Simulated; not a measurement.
Ta V, 69 electrons, occupied as [Xe] 4f14 5d0.75 5f0.25 (fractional occupations, a model configuration).

Method: scalar-relativistic Kohn-Sham, r2SCAN, spin-polarised, spherical densities, finite nucleus; open shells are filled with parallel spins first (spin-orbit coupling, left out, can overturn this in heavy ions); meta-GGA in the generalised Kohn-Sham scheme; Fermi nuclear charge, rms radius 5.3507 fm; computed with a radial shooting solver on a logarithmic mesh with Libxc functionals.

Energy parts (Ry):
| part | energy |
|---|---|
| total | -31201.4783 |
| kinetic | 34273.3812 |
| electron-nucleus | -76829.5967 |
| Hartree | 11983.4643 |
| exchange-correlation | -628.7272 |

Orbitals (lengths in bohr, moments of r in powers of bohr):
orbital  occ.  eigenvalue (Ry)      <r>
1s down     1        -4959.824  0.01867
1s up       1        -4959.823  0.01867
2s up       1        -856.7305  0.07894
2s down     1        -856.7258  0.07894
2p up       3        -751.0394  0.07057
2p down     3        -751.0359  0.07057
3s down     1        -199.4667   0.2046
3s up       1        -199.4665   0.2046
3p up       3        -167.8786   0.2047
3p down     3        -167.8784   0.2047
3d up       5        -130.9526   0.1857
3d down     5        -130.9504   0.1857
4s up       1        -43.64976   0.4589
4s down     1        -43.64700   0.4589
4p up       3        -33.24333   0.4876
4p down     3        -33.24110   0.4876
4d up       5        -19.85166   0.5232
4d down     5        -19.84882   0.5232
5s up       1         -8.71167    1.093
5s down     1         -8.67863    1.091
5p up       3         -6.14401    1.258
5p down     3         -6.09406    1.253
4f up       7         -5.07133   0.6342
4f down     7         -5.06220   0.6319
5d up    0.75         -3.12082    1.708
5d down     0         -3.02432    1.684
5f up    0.25         -1.26786    3.609

The highest occupied level is 5f up at -17.250 eV. The configuration is held as typed, so some empty levels lie below it. Spin moment in Bohr magnetons: 1. The electron density at the nucleus is 1.394e+06 e/bohr^3 (large components only). The spin density at the nucleus is -5.012 e/bohr^3 (1s 0.023, 2s -0.498, 3s 0.173, 4s 0.730, 5s -5.440).

Timing: the calculation behind this needed 0.23 s of wall time on one thread (processor not recorded).
